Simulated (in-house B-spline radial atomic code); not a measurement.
Inner levels of dubnium as electrons are removed. A shift is the extra binding of the orbital against the neutral atom ([Rn] 5f14 6d3 7s2). Computed with a B-spline radial code for spherical atoms: non-relativistic Hartree-Fock, average of the configuration, point nuclei.

This level leaves out relativity, spin-orbit splitting included, which matters for heavy ions.

```csv
ion,configuration,shift of 2p (eV),shift of 3p (eV),shift of 3s (eV),radius of 2p (bohr),radius of 3p (bohr),radius of 3s (bohr),Σ<r²> (bohr²),change of density at nucleus (bohr⁻³)
Db86+,[Ar] 3d1,7605.18,6636.99,6562.73,0.049953,0.13084,0.1391,0.20329,-2823.98
Db87+,[Ne] 3s2 3p6,7865.03,6824.64,6745.31,0.049911,0.13035,0.13863,0.18774,-2511.21
Db88+,[Ne] 3s2 3p5,?,?,?,?,?,?,?,?
Db89+,[Ne] 3s2 3p4,?,?,?,?,?,?,?,?
Db90+,[Ne] 3s2 3p3,8574.13,7362.33,7229.11,0.049833,0.1291,0.1376,0.1272,-1516.72
Db91+,[Ne] 3s2 3p2,8813.1,7543.24,7391.81,0.049797,0.12869,0.13726,0.10752,-1179.43
```

Question: Fill in the row of Db88+.

Answer: shift of 2p (eV): 8100.09; shift of 3p (eV): 7003.03; shift of 3s (eV): 6905.86; radius of 2p (bohr): 0.049905; radius of 3p (bohr): 0.12991; radius of 3s (bohr): 0.13828; Σ<r²> (bohr²): 0.16731; change of density at nucleus (bohr⁻³): -2182.61.

Question: Fill in the row of Db89+.

Answer: shift of 2p (eV): 8336.46; shift of 3p (eV): 7182.26; shift of 3s (eV): 7067.13; radius of 2p (bohr): 0.049869; radius of 3p (bohr): 0.1295; radius of 3s (bohr): 0.13794; Σ<r²> (bohr²): 0.14713; change of density at nucleus (bohr⁻³): -1851.1.

Cost: 7 timed runs behind this took 0.03 to 0.13 s of wall time each (median 0.04 s), on one thread (processor not recorded).
